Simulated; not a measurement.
Series (HMgX)2: binding per atom (eV) at several levels, gas phase, relaxed structures. Binding counts from free atoms in the multiplicity of their measured ground term, without zero-point energy. A dash marks a value that wasn't run or was left out as unsound. The structures are stationary points that may keep the symmetry of their start.

| species | state | geometry | HF/def2-TZVP | B3LYP-D4/6-31G | PBE0-D4/def2-SVP | PBE0-D4/def2-TZVP | ωB97X-V/def2-TZVP |
| --- | --- | --- | --- | --- | --- | --- | --- |
| (HMg-mu-F)2 (Mg2H2F2) | singlet | PBE0-D4/def2-TZVP | 2.25 | 2.81 | 2.94 | 2.86 | 2.96 |
| (HMg-mu-Cl)2 (Mg2H2Cl2) | singlet | PBE0-D4/def2-SVP | 1.92 | 2.19 | 2.42 | 2.38 | 2.44 |
| (HMg-mu-Br)2 (Mg2H2Br2) | singlet | PBE-D4/def2-SVP | – | 2.01 | 2.20 | 2.19 | 2.25 |
| (HMg-mu-OH)2 (Mg2O2H4) | singlet | PBE-D4/def2-SVP | 2.20 | 2.95 | 3.06 | 3.01 | 3.10 |
| (HMg-mu-NH2)2 (Mg2N2H6) | singlet | PBE0-D4/def2-SVP | 1.96 | 2.80 | 2.86 | 2.84 | 2.90 |
| (HMg-mu-Me)2 (C2H8Mg2) | singlet | PBE0-D4/def2-SVP | 2.28 | 2.97 | 3.02 | 3.01 | 3.04 |

Question: Estimate the column for PBE-D4/def2-SVP.

Answer: (HMg-mu-F)2 (Mg2H2F2) 3.02; (HMg-mu-Cl)2 (Mg2H2Cl2) 2.43; (HMg-mu-Br)2 (Mg2H2Br2) 2.20; (HMg-mu-OH)2 (Mg2O2H4) 3.13; (HMg-mu-NH2)2 (Mg2N2H6) 2.92; (HMg-mu-Me)2 (C2H8Mg2) 3.04.

Cost: 54 timed runs behind this (inputs of 6 to 12 atoms) took 0.6 to 54 s of wall time each (median 2.7 s), on 2 to 4 threads of various Arm Neoverse and Intel Xeon processors. For example: PBE-D4/def2-SVP single point (6 runs), 0.6 to 1.9 s each; PBE0-D4/def2-SVP relaxation (3 runs), 5.5 to 54 s each. Each time covers all that its run computed. The hosts were shared with other jobs. The program was a development build.
